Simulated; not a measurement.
The numbers below are computed, except where a source is named.
All-electron atom: Og I in [Rn] 5f14 6d8 7s2 7p6 7d2 (a chosen configuration; the ground configuration is not known). Level of theory: Dirac Kohn-Sham, PBEsol, spin-unpolarised, spherical densities, point nucleus; open shells are shared between the two j in proportion to 2j + 1 (a radial shooting solver on a logarithmic mesh with Libxc functionals).

Normalised radial functions P(r) = r R(r) (large component), r in bohr:

r	6d3/2	7p1/2	7d3/2
0.001965	0.0007	0.0495	0.0001
0.00275	0.0013	0.0614	0.0003
0.003879	0.0028	0.0765	0.0006
0.005428	0.0058	0.0939	0.0013
0.007656	0.0121	0.1126	0.0027
0.01071	0.0249	0.1263	0.0055
0.01511	0.0506	0.1247	0.0112
0.02115	0.0961	0.0918	0.0212
0.02983	0.1696	0.0123	0.0375
0.04174	0.2564	-0.0975	0.0566
0.05841	0.3047	-0.1707	0.0672
0.0824	0.2102	-0.0990	0.0461
0.1153	-0.0787	0.1168	-0.0178
0.1626	-0.3811	0.2272	-0.0841
0.2276	-0.2674	-0.0260	-0.0575
0.321	0.3111	-0.3171	0.0708
0.4492	0.5683	-0.0422	0.1213
0.6337	-0.0667	0.4425	-0.0297
0.8867	-0.8904	0.2184	-0.1946
1.241	-1.0319	-0.5191	-0.1335
1.75	-0.5870	-0.8675	0.1386
2.449	-0.1857	-0.6054	0.3926
3.455	-0.0289	-0.2222	0.4880
4.835	-0.0020	-0.0434	0.4265
6.819	0.0000	-0.0036	0.2852
9.543	0.0000	-0.0001	0.1378
13.46	0.0000	0.0000	0.0427
18.84	0.0000	0.0000	0.0077

6d3/2: eigenvalue -53.003 eV, 3 radial nodes at r = 0.107, 0.271, 0.618 bohr, <r> = 1.23 bohr, 90 % of the charge inside 1.77 bohr. 7p1/2: eigenvalue -24.092 eV, 5 radial nodes at r = 0.0311, 0.0974, 0.222, 0.461, 0.985 bohr, <r> = 1.93 bohr, 90 % of the charge inside 2.76 bohr. 7d3/2: eigenvalue -1.373 eV, 4 radial nodes at r = 0.107, 0.269, 0.604, 1.49 bohr, <r> = 4.76 bohr, 90 % of the charge inside 7.57 bohr.

The run behind this took 0.3 s on one thread (processor not recorded).
